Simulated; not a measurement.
A set of 12 reactions (group exchange), with CCSD(T)/CBS values in kJ/mol:

```
                                                                              reaction      ΔE
                    `N[SiH](F)F` + `N[SiH2]C(O)(F)F` → `N[SiH2][Si](N)(F)F` + `OC(F)F`    -3.9
           `C=[C]([AlH2])S` + `O=C[SiH2][SiH2]F` → `O=C[SiH2][SiH2][AlH2]` + `C=C(F)S`   206.3
                           `B[SiH2]/C=C/O` + `NC[SiH3]` → `B[SiH2]CN` + `O/C=C/[SiH3]`    -9.2
                   `O=C[SiH2][SiH3]` + `CC(F)[SiH3]` → `O=C[SiH2][SiH2][SiH3]` + `CCF`   -37.6
       `BC1=C(C)S1` + `F[C@H]1[SiH2][C@@H]1F` → `B[SiH]1[C@@H](F)[C@@H]1F` + `CC1=CS1`    71.0
                         `[SiH3][O][AlH][SiH3]` + CH₄ → `[CH3][AlH][SiH3]` + `O[SiH3]`   172.5
              `[CH3][AlH][Te][SiH3]` + `C[SiH3]` → `C[SiH2][Te][SiH3]` + `[CH3][AlH2]`    67.4
`C=[CH][InH2]` + `CC(C)(C)N([SiH3])[SiH3]` → `[SiH3][N]([SiH3])[InH2]` + `C=CC(C)(C)C`  -109.3
                                         `C=CCB(Cl)Cl` + `CCS` → `CCB(Cl)Cl` + `C=CCS`     3.8
             `[CH3][GeH2][BH][AlH2]` + `O=COCO` → `[CH3][GeH2][O]C=O` + `OC[BH][AlH2]`   -76.8
                                                     `OBCBr` + `C=N` → `N=CBO` + `CBr`    -9.1
                       `N=[C](Cl)[GeH3]` + `[Cl][GeH3]` → `[Cl][GeH2][GeH3]` + `N=CCl`   -44.3
```

Computed with an electronic-structure code on PBE0-D4/def2-TZVP structures; ΔE is electronic, products minus reactants. CBS: MP2 limit from def2 TZ/QZ plus the TZ coupled-cluster correction, frozen cores. This one scheme is used for every species. Double bonds are as drawn, so ΔE can hold a change between cis and trans. DFT in def2-TZVPP. B3LYP here is the variant with VWN-RPA as its local correlation; programs differ in this. def2 core potentials past Kr. For Br, Ge, In, Te outer-core shells are correlated without core-valence functions, which leaves a few kJ/mol of doubt a bond. Scalar relativity is left out up to krypton. One conformer a species, not always the lowest.

(1) Give the mean, mean absolute and largest difference (level minus CCSD(T)/CBS, kJ/mol) for: PBE-D4, B3LYP-D4, ωB97X-V, ωB97M-V, B2PLYP, PBE, r2SCAN, PBE0, HF/def2-TZVPP, MP2/def2-TZVPP, SCS-MP2/def2-TZVPP, CCSD(T)/def2-TZVPP, SCS-MP2/def2-QZVPP, CCSD/CBS(def2). (Estimate.)

The largest T1 diagnostic in the set is 0.018, for `BC1=C(C)S1` (customary mark 0.02).

CCSD(T)/CBS is a level of theory with its own doubt, and the functionals carry their triple-zeta basis error, so these figures describe this set and don't rank the functionals.

Results:

(1) The calculation gave: 
| level | mean | mean absolute | largest |
| --- | --- | --- | --- |
| PBE-D4 | -2.2 | 12.0 | -43.2 |
| B3LYP-D4 | -0.3 | 5.3 | 14.0 |
| ωB97X-V | -1.2 | 3.2 | -14.6 |
| ωB97M-V | 1.2 | 4.5 | 13.5 |
| B2PLYP | 0.6 | 3.4 | 12.6 |
| PBE | -3.0 | 11.2 | -45.0 |
| r2SCAN | 0.8 | 6.4 | -25.0 |
| PBE0 | -2.9 | 8.9 | -33.2 |
| HF/def2-TZVPP | -3.3 | 10.4 | -68.7 |
| MP2/def2-TZVPP | 3.7 | 4.8 | 16.3 |
| SCS-MP2/def2-TZVPP | 2.2 | 3.9 | 9.5 |
| CCSD(T)/def2-TZVPP | 0.5 | 2.0 | 6.5 |
| SCS-MP2/def2-QZVPP | 1.9 | 4.5 | 14.1 |
| CCSD/CBS(def2) | -1.2 | 2.2 | -11.9 |

Wall times of runs on species here (5 to 22 atoms): PBE-D4/def2-TZVPP single point (48 runs), 0.3 to 13 s each on 2 to 4 threads, plus one NVIDIA H100 GPU for 3 of the runs; B3LYP-D4/def2-TZVPP single point (48 runs), 0.4 to 10 s each on 2 to 4 threads, plus one NVIDIA H100 GPU for 3 of the runs; B97M-V/def2-TZVPP single point (38 runs), 1 to 17 s each on 2 to 4 threads, plus one NVIDIA H100 GPU for 2 of the runs; CCSD(T)/def2-QZVPP single point (5 runs), 4.8 s to 6.2 min each on 2 threads, plus one NVIDIA H100 GPU for 2 of the runs; PBE0-D4/def2-TZVP relaxation (48 runs), 0.85 s to 2.9 min each on 2 to 4 threads, plus one NVIDIA H100 GPU for 3 of the runs; PBE0-D4/def2-TZVP vibrational analysis (36 runs), 1.7 s to 4.2 min each on 2 to 4 threads. They ran on various AMD EPYC, Arm Neoverse and Intel Xeon processors (where recorded). Some hosts and some GPUs were shared, so the times are rough. The program was a development build.
